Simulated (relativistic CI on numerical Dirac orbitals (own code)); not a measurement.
Ra I: q coefficients and field-shift factors

Method of calculation: Dirac-Coulomb-Breit CI, KLI orbitals optimised for each configuration, valence Slater integrals scaled by 0.85, P86 correlation energy added to each configuration, derivatives by finite differences, QED left out (own radial code, finite nucleus).

CI space (outside the closed core [Rn]): 7s2, 7s 7p, 7s 6d, 7s 8s, 6d 7p, 7s 8p, 6d2, 7p2. Levels of other configurations are missing.

With x = (α/α₀)² − 1 an excitation energy changes as ω = ω₀ + qx; K = 2q/ω₀ is the relative enhancement. Terms are leading LS components, so labels can repeat. The field-shift factor is F = δν/δ⟨r²⟩ for the transition from the lowest level.

Lowest level 7s2 1S_0.

| Level | ω₀ (cm⁻¹) | q (cm⁻¹) | K | F (GHz/fm²) |
| --- | --- | --- | --- | --- |
| 7s 7p 3P°_0 | 11722.9 | 4139 | 0.706 | -27.4 |
| 7s 7p 3P°_1 | 12643.1 | 5326 | 0.843 | -28.2 |
| 7s 6d 3D_1 | 14344.7 | 13780 | 1.92 | -33.2 |
| 7s 6d 3D_2 | 14460.9 | 13550 | 1.87 | -32.6 |
| 7s 6d 3D_3 | 14650.0 | 13080 | 1.79 | -31.4 |
| 7s 7p 3P°_2 | 14874.4 | 8368 | 1.13 | -29.2 |
| 7s 6d 1D_2 | 17316.7 | 14680 | 1.7 | -38.7 |
| 7s 7p 1P°_1 | 19628.0 | 7882 | 0.803 | -28 |
| 7s 8s 3S_1 | 26555.9 | 3872 | 0.292 | -12.9 |
| 7s 8s 1S_0 | 27376.0 | 5759 | 0.421 | -17.9 |
| 6d 7p 3F°_2 | 27931.6 | 19210 | 1.38 | -63.1 |
| 7p2 3P_0 | 29376.9 | 16290 | 1.11 | -58.8 |
| 6d 7p 3F°_3 | 29423.5 | 20560 | 1.4 | -63.2 |
| 6d 7p 1D°_2 | 29982.1 | 21400 | 1.43 | -62.9 |
| 6d2 3P_1 | 30371.0 | 20170 | 1.33 | -62.6 |
| 6d2 3F_2 | 30494.3 | 27350 | 1.79 | -68.4 |
| 6d2 3F_3 | 30590.2 | 26950 | 1.76 | -67.7 |
| 6d2 1D_2 | 30722.9 | 21600 | 1.41 | -63.9 |
| 6d2 3F_4 | 30846.0 | 26680 | 1.73 | -66.8 |
| 6d 7p 3F°_4 | 30921.1 | 22400 | 1.45 | -63.6 |
| 7s 8p 3P°_1 | 30924.3 | 7117 | 0.46 | -24.4 |
| 7s 8p 3P°_0 | 30941.7 | 5588 | 0.361 | -20.1 |
| 7s 8p 3P°_2 | 31452.2 | 7643 | 0.486 | -24 |

Correlation outside the listed configurations is missing or only estimated: errors of thousands of cm⁻¹ between configurations and terms are usual at this charge. Rates and lifetimes follow the computed energies and can be off by large factors. The fine structure of a lone outer electron comes out too small, for d and f at times inverted, and misplaced configurations move strength between like terms.
